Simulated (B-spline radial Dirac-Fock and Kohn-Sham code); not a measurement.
## Two-hole binding energies of Bh⁺

System: bohrium as Bh⁺, configuration [Rn] 5f14 6d4 7s2 (predicted ground configuration).

Method: Dirac-Fock (average of configuration) total-energy differences with a finite nucleus, the Breit interaction including its frequency dependence, and self-energy and vacuum-polarisation corrections. Computed with a radial finite-basis atomic code. U is the two-hole binding energy less the two single-hole energies, the effective repulsion of the holes after relaxation. Each two-hole energy is an average over J within one jj subconfiguration.

```tsv
holes	E(a) (eV)	E(b) (eV)	E(ab) (eV)	U (eV)
1s⁻²	168852.7	168852.7	340482.7	2777.3
1s⁻¹ 2p3/2⁻¹	168852.7	24466.8	193864.1	544.5
1s⁻¹ 3p3/2⁻¹	168852.7	6545.2	175580.3	182.4
1s⁻¹ 3d3/2⁻¹	168852.7	5810.1	174840.0	177.1
2s⁻²	33794.7	33794.7	68020.8	431.4
2s⁻¹ 2p1/2⁻¹	33794.7	32749.4	66969.0	424.9
2s⁻¹ 2p3/2⁻¹	33794.7	24466.8	58608.1	346.5
2p1/2⁻¹ 2p3/2⁻¹	32749.4	24466.8	57642.4	426.2
2s⁻¹ 3p1/2⁻¹	33794.7	8540.7	?	?
2s⁻¹ 3d3/2⁻¹	33794.7	5810.1	39776.9	172.0
2s⁻¹ 3d5/2⁻¹	33794.7	5453.3	39406.6	158.7
2p3/2⁻¹ 3s⁻¹	24466.8	9024.7	33655.7	164.2
3p3/2⁻²	6545.2	6545.2	13193.1	102.7
4f7/2⁻²	815.6	815.6	1676.9	45.8
```

**Question.** Give the missing two-hole energy and U.

**Answer.** E(ab) = 42523.1 eV and U = 187.8 eV.
